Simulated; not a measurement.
Reactions of `[OH][Zn-]1[O]C(C(F)(F)F)=CC(C(F)(F)F)=[O+]1`.

Calculated with an electronic-structure code (gas phase, PBE0-D4/def2-TZVP geometries, no zero-point term in ΔE). CCSD(T)/CBS adds triple-zeta CCSD(T) − MP2 to the extrapolated MP2 energy (def2 sets, frozen cores). This one scheme is used for every species, atoms too. Functionals use def2-TZVPP. Open shells (•) are unrestricted, without spin–orbit coupling. Spin–orbit coupling would lower the free atoms: a little for C, F, O. For Se outer-core shells are correlated without core-valence functions, so the limit isn't a true one: a few kJ/mol of doubt a bond, and 10 to 20 or more in all where bonds break to atoms. Scalar relativity is left out up to krypton. Each species was taken in one conformer, which may not be the lowest. Close contacts that the SMILES don't draw, and that count in the energies: Cl···Al 2.59 Å in `[OH][Al]([F])[CH2]Cl`.

```csv
reaction,CCSD(T)/CBS(def2) (kJ/mol)
`[OH][Zn-]1[O]C(C(F)(F)F)=CC(C(F)(F)F)=[O+]1` + `C[O][Al]([F])[Cl]` → `C[O][Zn][OH]` + `FC(F)(F)C1=CC(C(F)(F)F)=[O+][Al-]([F])([Cl])[O]1`,-20
`[OH][Zn-]1[O]C(C(F)(F)F)=CC(C(F)(F)F)=[O+]1` + `[OH][Al]([OH])[SeH]` → `[OH][Zn][SeH]` + `[OH][Al-]1([OH])[O]C(C(F)(F)F)=CC(C(F)(F)F)=[O+]1`,?
`[OH][Zn-]1[O]C(C(F)(F)F)=CC(C(F)(F)F)=[O+]1` + `O[Si@H](Cl)[Si@H](F)Cl` → `[F][Zn-]1[O]C(C(F)(F)F)=CC(C(F)(F)F)=[O+]1` + `O[Si@@H](Cl)[Si@@H](O)Cl`,-1
`[OH][Zn-]1[O]C(C(F)(F)F)=CC(C(F)(F)F)=[O+]1` + `[OH][Al]([F])[CH2]Cl` → `[OH][Zn][CH2]Cl` + `[OH][Al-]1([F])[O]C(C(F)(F)F)=CC(C(F)(F)F)=[O+]1`,-114
`[OH][Zn-]1[O]C(C(F)(F)F)=CC(C(F)(F)F)=[O+]1` → 5 C• + 6 F• + 2 H• + 3 O• + Zn (atom),?
`[OH][Zn-]1[O]C(C(F)(F)F)=CC(C(F)(F)F)=[O+]1` + H–F → `[F][Zn-]1[O]C(C(F)(F)F)=CC(C(F)(F)F)=[O+]1` + H₂O,-34
`[OH][Zn-]1[O]C(C(F)(F)F)=CC(C(F)(F)F)=[O+]1` + HCl → `FC(F)(F)C1=CC(C(F)(F)F)=[O+][Zn-]([Cl])[O]1` + H₂O,-104
```

Fill in the missing values. (Best estimate.)

The program gave: `[OH][Zn-]1[O]C(C(F)(F)F)=CC(C(F)(F)F)=[O+]1` + `[OH][Al]([OH])[SeH]` → `[OH][Zn][SeH]` + `[OH][Al-]1([OH])[O]C(C(F)(F)F)=CC(C(F)(F)F)=[O+]1`: -118.7 kJ/mol; `[OH][Zn-]1[O]C(C(F)(F)F)=CC(C(F)(F)F)=[O+]1` → 5 C• + 6 F• + 2 H• + 3 O• + Zn (atom): +7356.2 kJ/mol.

Largest T1 diagnostic: 0.017, for Zn (atom).

Wall times of runs on species here (2 to 19 atoms): PBE0-D4/def2-TZVPP single point (17 runs), 0.15 to 6.5 s each on 2 to 11 threads, plus one NVIDIA H100 GPU for 7 of the runs; PBE0-D4/def2-TZVP relaxation (17 runs), 0.65 s to 4.5 min each on 2 to 11 threads, plus one NVIDIA H100 GPU for 7 of the runs; CCSD(T)/def2-TZVPP single point (11 runs), 0.25 s to 3.2 min each on 2 to 11 threads, plus one NVIDIA H100 GPU for 4 of the runs; PBE0-D4/def2-TZVP vibrational analysis (11 runs), 0.8 s to 2.8 min each on 2 to 11 threads, plus one NVIDIA H100 GPU for 2 of the runs. They ran on various AMD EPYC and Arm Neoverse processors (where recorded). Some hosts and some GPUs were shared with other jobs. The program was a development build.
